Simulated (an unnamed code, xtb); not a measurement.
# Ligand exchange: C3H6F2 + Al(CH3)2(OH) → C3H7FO + Al(CH3)2F

Species: C3H6F2 `CC(F)CF`, singlet; Al(CH3)2(OH), singlet; C3H7FO `CC(O)CF`, singlet; Al(CH3)2F, singlet. The partners trade F for OH: C–F and Al–OH bonds give way to C–OH and Al–F.

Shapes, held fixed at every level: PBE0-D4/def2-TZVP. Flexible molecules stand in one conformer, not always the lowest. Programs: unnamed code, xtb 6.7.1. Electronic energies: no zero-point or thermal term.

```csv
level,kind,ΔE (kJ/mol),less CCSD(T)/CBS estimate
GFN2-xTB,semi-empirical,-68.4,-13.9
PBE-D4/def2-TZVPP,GGA,-49.4,+5.1
B3LYP-D4/def2-TZVPP,global hybrid,-49.3,+5.2
PBE0-D4/def2-TZVPP,global hybrid,-50.8,+3.7
wB97M-V/def2-TZVPP,range-separated hybrid,-50.5,+4.0
wB97X-V/def2-TZVPP,range-separated hybrid,-50.6,+3.9
CCSD/def2-TZVPP,coupled cluster or CI,-52.8,+1.7
CCSD(T)/CBS estimate,coupled cluster or CI,-54.5,0.0
```

The highest level, CCSD(T)/CBS estimate, gives ΔE = -54.5 kJ/mol; the levels span -68.4 to -49.3. The column of differences is taken from that level and isn't an error. No measured value is set beside it here. The CBS estimate extrapolates MP2 from def2-TZVPP and def2-QZVPP and adds CCSD(T) − MP2 in the triple-zeta set, cores frozen.
